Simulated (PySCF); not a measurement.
**[Bi(CH3)3]2+ relaxed at several levels**

Computed with PySCF 2.14.0, def2-SVP on the ligands, density fitting, scalar-relativistic core potentials, no spin-orbit coupling, vacuum. Each row is relaxed at its own level from the same template. Distances are means of the shortest metal–ligand contacts, charges and spins Mulliken's; removal energies are rigid, with the ligand's formal charge and no counterpoise, so too large; for an anion taken off a cation in vacuum most of it is the attraction of opposite charges, and multiply charged cations can part far more cheaply with an electron moved from ligand to metal.

```csv
level,basis on the metal,point group,M–CH3 (Å),charge on M (e),HOMO–LUMO gap (eV),removal of one CH3 (eV),unstable modes (below −25 cm⁻¹)
r2SCAN,def2-SVP with ECP60,C3v,2.247,1.10,3.34,25.81,not given
```

Problem. What does the calculation give for B3LYP, def2-SVP with ECP60?

Solution. point group: C3, M–CH3 (Å): 2.279, charge on M (e): 1.04, HOMO–LUMO gap (eV): 4.16, removal of one CH3 (eV): 25.55, unstable modes (below −25 cm⁻¹): 1 (soft).
```xyz
13

Bi    0.0000    0.0000    0.0014
C     2.2785    0.0019   -0.0263
H     2.5297   -0.2464   -1.0743
H     2.5933    1.0139    0.2669
H     2.5817   -0.7964    0.6707
C    -1.1409    1.9723   -0.0263
H    -1.0515    2.3140   -1.0743
H    -2.1747    1.7389    0.2669
H    -0.6011    2.6340    0.6707
C    -1.1376   -1.9742   -0.0263
H    -1.4783   -2.0676   -1.0743
H    -0.4186   -2.7529    0.2669
H    -1.9805   -1.8376    0.6707
```

Members with unstable modes aren't minima as they stand: saddle points kept by symmetry or, where the modes are soft, flat surfaces and noise. Moved off a saddle point of the template and relaxed again: B3LYP. One start shape was tried for each, so a minimum needn't be the lowest isomer.

Time and hardware: 7 timed runs behind this (inputs of 13 atoms) took 1.3 s to 1.7 min of wall time each (median 20 s), on 2 threads of Arm Neoverse V2. The hosts were shared with other jobs.
